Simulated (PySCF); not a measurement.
Start geometry of `N#CCC(=O)C(F)(F)F` from GFN2-xTB (Å):
```
atom  x, y, z in Å
N1    -2.3336    0.8393   -1.0349
C2    -1.7009    0.1589   -0.4299
C3    -0.8989   -0.7347    0.3552
C4     0.4284   -0.0528    0.8021
O5     0.7405    0.1004    1.9229
C6     1.2641    0.4623   -0.3852
F7     0.8578    1.6559   -0.7952
F8     1.2180   -0.3672   -1.4401
F9     2.5465    0.5720   -0.0199
H10   -1.4436   -1.0548    1.2554
H11   -0.6402   -1.6051   -0.2461
```

Problem. What comes out of this run: PBE0-D3(BJ)/def2-SVP geometry optimisation, gas phase in PySCF?

Solution. 
```
atom  x, y, z in Å
N1    -2.374    0.829   -1.206
C2    -1.723    0.153   -0.531
C3    -0.915   -0.699    0.328
C4     0.410   -0.098    0.776
O5     0.778   -0.112    1.911
C6     1.315    0.496   -0.328
F7     0.893    1.714   -0.650
F8     1.259   -0.271   -1.420
F9     2.565    0.566    0.084
H10   -1.474   -0.962    1.239
H11   -0.690   -1.632   -0.216
```

The energy falls by 25.4 kJ/mol over 9 energy and gradient evaluations, the largest force component goes from 0.0854 to 3.4e-04 Eh/bohr, and the atoms move by 0.101 Å rms after alignment. The bond that changes most is N1≡C2 (nitrile nitrogen to nitrile carbon), which lengthens by 0.047 Å. Bonds longer at the end by more than 0.005 Å: 5 of 10; shorter: 3. Among the angles that change most is C2–C3–C4, from 111.1° to 115.2°. Among the dihedrals that turn most is H11–C3–C4–O5, from -120° to -107°. Rotational constants go from 2480, 1403, 1136 to 2508, 1363, 1097 MHz. The orientation of the end geometry is arbitrary; only internal coordinates are fixed.

The run used 136 basis functions and 67 SCF cycles in all. Time: 2.0 min wall; peak memory 0.53 GiB. Hardware: Arm Neoverse N1, one thread, shared host.

Stationary, but not proved a minimum. One conformer, not necessarily the lowest.
